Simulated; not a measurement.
Ionisation ladder of potassium, from K to K11+. Each ion is in the ground configuration listed by NIST, and IE = E(next ion) - E(this ion). Method: non-relativistic Kohn-Sham, PBE, spin-polarised, spherical densities, point nucleus; open shells are filled with parallel spins first; computed with a radial shooting solver on a logarithmic mesh with Libxc functionals.

K: configuration [Ar] 4s1; E (hartree) -599.71047; IE, Delta-SCF (eV) 4.449; -e(HOMO) (eV) 2.534; HOMO 4s up; IE, NIST (eV) 4.341; kind exp.; error (eV) +0.109
K+: configuration [Ar]; E (hartree) -599.54697; IE, Delta-SCF (eV) 31.639; -e(HOMO) (eV) 24.896; HOMO 3p; IE, NIST (eV) 31.625; kind exp.; error (eV) +0.014
K2+: configuration [Ne] 3s2 3p5; E (hartree) -598.38424; IE, Delta-SCF (eV) 45.789; -e(HOMO) (eV) 38.562; HOMO 3p down; IE, NIST (eV) 45.803; kind semi-emp.; error (eV) -0.014
K3+: configuration [Ne] 3s2 3p4; E (hartree) -596.70151; IE, Delta-SCF (eV) 60.659; -e(HOMO) (eV) 53.139; HOMO 3p down; IE, NIST (eV) 60.92; kind semi-emp.; error (eV) -0.258
K4+: configuration [Ne] 3s2 3p3; E (hartree) -594.47233; IE, Delta-SCF (eV) 81.943; -e(HOMO) (eV) 73.350; HOMO 3p up; IE, NIST (eV) 82.7; kind semi-emp.; error (eV) -0.717
K5+: configuration [Ne] 3s2 3p2; E (hartree) -591.46098; IE, Delta-SCF (eV) 99.561; -e(HOMO) (eV) 90.654; HOMO 3p up; IE, NIST (eV) 99.4; kind semi-emp.; error (eV) +0.121
K6+: configuration [Ne] 3s2 3p1; E (hartree) -587.80218; IE, Delta-SCF (eV) 117.58; -e(HOMO) (eV) 108.54; HOMO 3p up; IE, NIST (eV) 117.6; kind exp.; error (eV) 0.0
K7+: configuration [Ne] 3s2; E (hartree) -583.48102; IE, Delta-SCF (eV) 154.28; -e(HOMO) (eV) 145.24; HOMO 3s; IE, NIST (eV) 154.87; kind semi-emp.; error (eV) -0.6
K8+: configuration [Ne] 3s1; E (hartree) -577.81145; IE, Delta-SCF (eV) 176.20; -e(HOMO) (eV) 166.88; HOMO 3s up; IE, NIST (eV) 175.82; kind semi-emp.; error (eV) +0.4
K9+: configuration [Ne]; E (hartree) -571.33630; IE, Delta-SCF (eV) 503.96; -e(HOMO) (eV) 473.69; HOMO 2p; IE, NIST (eV) 503.7; kind semi-emp.; error (eV) +0.3
K10+: configuration [He] 2s2 2p5; E (hartree) -552.81609; IE, Delta-SCF (eV) 565.55; -e(HOMO) (eV) 534.52; HOMO 2p down; IE, NIST (eV) 566; kind semi-emp.; error (eV) 0.0
K11+: configuration [He] 2s2 2p4; E (hartree) -532.03245; IE, Delta-SCF (eV) 628.06; -e(HOMO) (eV) 596.75; HOMO 2p down; IE, NIST (eV) 631; kind semi-emp.; error (eV) -3.0

Reference values: NIST Atomic Spectra Database (exp. = measured, semi-emp. = semi-empirical, theory = theoretical value adopted there). Errors are taken from the NIST values before rounding. The ionisation energy per charge of the ion left behind rises most, in proportion, at K+ ([Ar]), from 4.449 to 15.820 eV. Against the entries that are not theoretical the mean signed error is +0.1 % and the largest +2.5 %. Open shells are spherical and high-spin; term and fine-structure splittings are not resolved.

Timing: 13 timed runs behind this needed 0.05 to 2.8 s of wall time each (median 0.09 s), on one thread (processor not recorded).
